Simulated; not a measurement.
No LXXIX, 24 electrons, occupied as [Ar] 3d6.

Calculated with a radial shooting solver on a logarithmic mesh with Libxc functionals: scalar-relativistic Kohn-Sham, PBEsol, spin-polarised, spherical densities, finite nucleus; open shells are filled with parallel spins first (spin-orbit coupling, left out, can overturn this in heavy ions); Fermi nuclear charge, rms radius 5.9 fm (estimated from 0.836 A^(1/3) + 0.57 fm).

Energy parts (eV):
| part | energy |
|---|---|
| total | -806914.63 |
| kinetic | 1034749.74 |
| electron-nucleus | -1923386.47 |
| Hartree | 90486.91 |
| exchange-correlation | -8764.81 |

Orbitals (lengths in bohr, moments of r in powers of bohr; <r^-3> diverges for s and p1/2):
| orbital | occ. | eigenvalue (eV) | <r^2> | <r^-3> | <1/r> |
|---|---|---|---|---|---|
| 1s up | 1 | -156210.7 | 0.0001927 | - | 149.8 |
| 1s down | 1 | -156210.2 | 0.0001927 | - | 149.8 |
| 2s up | 1 | -35390.76 | 0.002817 | - | 35.52 |
| 2s down | 1 | -35365.88 | 0.002814 | - | 35.54 |
| 2p up | 3 | -29444.18 | 0.002674 | 75390 | 27.74 |
| 2p down | 3 | -29421.39 | 0.002670 | 75520 | 27.76 |
| 3s up | 1 | -13286.90 | 0.01709 | - | 13.41 |
| 3s down | 1 | -13252.96 | 0.01712 | - | 13.39 |
| 3p up | 3 | -11625.88 | 0.01872 | 20880 | 11.27 |
| 3p down | 3 | -11593.90 | 0.01876 | 20790 | 11.25 |
| 3d up | 5 | -10536.28 | 0.01528 | 2120 | 10.31 |
| 3d down | 1 | -10496.56 | 0.01533 | 2115 | 10.30 |

The highest occupied level is 3d down at -10496.6 eV. The electron density at the nucleus is 1.62e+07 e/bohr^3 (large components only). The density falls to 0.001 e/bohr^3 at r = 0.44 bohr. The spin density at the nucleus is -623 e/bohr^3 (1s -100, 2s -1459, 3s 936). Spin moment in Bohr magnetons: 4. For comparison, the ionisation energy in NIST's Atomic Spectra Database is 10470 eV (theoretical). In exact Kohn-Sham theory the highest level is minus the ionisation energy, but local and semilocal functionals leave it too shallow, through self-interaction and a potential that decays too fast; potentials with the right tail come closer. Summed over all electrons, <r^2> = 0.2604 bohr^2, which gives a Langevin (diamagnetic) susceptibility term of -0.206 x 10^-6 cm^3/mol.

Run time: the run behind this took 0.14 s (wall time) on one thread (processor not recorded).
